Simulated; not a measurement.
Task: Species: Cn. Configuration: [Hg] 5f14 6p4 6d10 7s2 7d2 (a chosen configuration; the ground configuration is not known). Method: scalar-relativistic Kohn-Sham, PBEsol, spin-polarised, spherical densities, finite nucleus; open shells are filled with parallel spins first (spin-orbit coupling, left out, can overturn this in heavy ions); Fermi nuclear charge, rms radius 6.07 fm (estimated from 0.836 A^(1/3) + 0.57 fm); computed with a radial shooting solver on a logarithmic mesh with Libxc functionals. Some entries of the table are withheld. Estimate them.

| orbital | occ. | eigenvalue (Ry) | r(max) (bohr) |
|---|---|---|---|
| 1s up | 1 | -14119.77 | 0.005273 |
| 1s down | 1 | -14119.76 | 0.005273 |
| 2s up | 1 | -2875.144 | 0.03431 |
| 2s down | 1 | -2875.136 | 0.03431 |
| 2p up | 3 | -2161.269 | 0.03185 |
| 2p down | 3 | -2161.258 | 0.03185 |
| 3s up | 1 | -771.1475 | 0.09937 |
| 3s down | 1 | -771.1390 | 0.09937 |
| 3p up | 3 | -580.7077 | 0.1080 |
| 3p down | 3 | -580.6991 | 0.1080 |
| 3d up | 5 | -464.8981 | 0.08951 |
| 3d down | 5 | -464.8895 | 0.08951 |
| 4s up | 1 | -220.8299 | 0.2203 |
| 4s down | 1 | -220.8176 | 0.2203 |
| 4p up | 3 | -159.2115 | 0.2468 |
| 4p down | 3 | -159.1989 | 0.2468 |
| 4d up | 5 | -115.1643 | 0.2496 |
| 4d down | 5 | -115.1509 | 0.2496 |
| 4f up | 7 | -74.25338 | 0.2102 |
| 4f down | 7 | -74.24064 | 0.2102 |
| 5s up | 1 | -58.04212 | 0.4390 |
| 5s down | 1 | -58.01726 | 0.4390 |
| 5p up | 3 | -37.52246 | 0.5033 |
| 5p down | 3 | -37.49916 | 0.5033 |
| 5d up | 5 | -21.49711 | 0.5537 |
| 5d down | 5 | -21.46700 | 0.5537 |
| 6s up | 1 | -11.45287 | 0.8700 |
| 6s down | 1 | -11.34517 | 0.8685 |
| 5f up | 7 | -6.84156 | 0.6124 |
| 5f down | 7 | -6.78869 | 0.6118 |
| 6p up | 3 | -5.87350 | 1.053 |
| 6p down | 1 | -5.75353 | 1.053 |
| 6d up | 5 | (1) | (2) |
| 6d down | 5 | (3) | (4) |
| 7s up | 1 | -1.51171 | (5) |
| 7s down | 1 | -1.48873 | (6) |
| 7p up | 0 | -0.55273 | 2.681 |
| 7p down | 0 | -0.53145 | 2.677 |
| 7d up | 2 | -0.09865 | 5.805 |

Result: 
(1) 6d up eigenvalue (Ry): -1.72096
(2) 6d up r(max) (bohr): 1.340
(3) 6d down eigenvalue (Ry): -1.64281
(4) 6d down r(max) (bohr): 1.350
(5) 7s up r(max) (bohr): 1.935
(6) 7s down r(max) (bohr): 1.945

The run behind this took 0.42 s on one thread (processor not recorded).
